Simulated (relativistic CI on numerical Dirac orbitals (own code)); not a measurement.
Db64+: q coefficients and field-shift factors

Calculated at this level of theory: Dirac-Coulomb-Breit CI, orbitals from a KLI potential per configuration, derivatives by finite differences, unscaled Slater integrals, QED left out (own radial code, finite nucleus).

Configuration list (outside the closed core [Ar] 3d10): 4s²4p⁶4d⁵, 4s²4p⁶4d⁴4f, 4s²4p⁴4d⁷, 4s4p⁶4d⁶, 4p⁶4d⁷, 4s²4p⁶4d⁴5s, 4s²4p⁶4d³5s², 4p⁶4d⁵5s². Levels of other configurations are missing.

With x = (α/α₀)² − 1 an excitation energy changes as ω = ω₀ + qx; K = 2q/ω₀ is the relative enhancement. Terms are leading LS components, so labels can repeat. The field-shift factor is F = δν/δ⟨r²⟩ for the transition from the lowest level.

Lowest level 4s²4p⁶4d⁵ ²D5/2.

```csv
Level,ω₀ (cm⁻¹),q (cm⁻¹),K,F (GHz/fm²)
4s²4p⁶4d⁵ ⁶S5/2,840155,953500,2.27,166
4s²4p⁶4d⁵ ⁴G7/2,901257,948400,2.1,166
4s²4p⁶4d⁵ ⁴D3/2,908640,953000,2.1,163
4s²4p⁶4d⁵ ²H11/2,914761,942000,2.06,171
4s²4p⁶4d⁵ ²G9/2,942845,948600,2.01,168
4s²4p⁶4d⁵ ²D5/2,962279,953500,1.98,166
4s²4p⁶4d⁵ ²F7/2,983543,951300,1.93,165
4s²4p⁶4d⁵ ²S1/2,988344,965500,1.95,163
4s²4p⁶4d⁵ ²D3/2,1082740,965600,1.78,173
4s²4p⁶4d⁵ ⁶S5/2,1730469,1.904e+06,2.2,327
4s²4p⁶4d⁵ ⁴D7/2,1782968,1.904e+06,2.14,328
4s²4p⁶4d⁵ ⁴G11/2,1791154,1.897e+06,2.12,334
4s²4p⁶4d⁵ ⁴G9/2,1798478,1.9e+06,2.11,330
```

At this charge energies of transitions that change n are usually good to better than 1 %, and those within a shell (Δn = 0) to a few per cent.
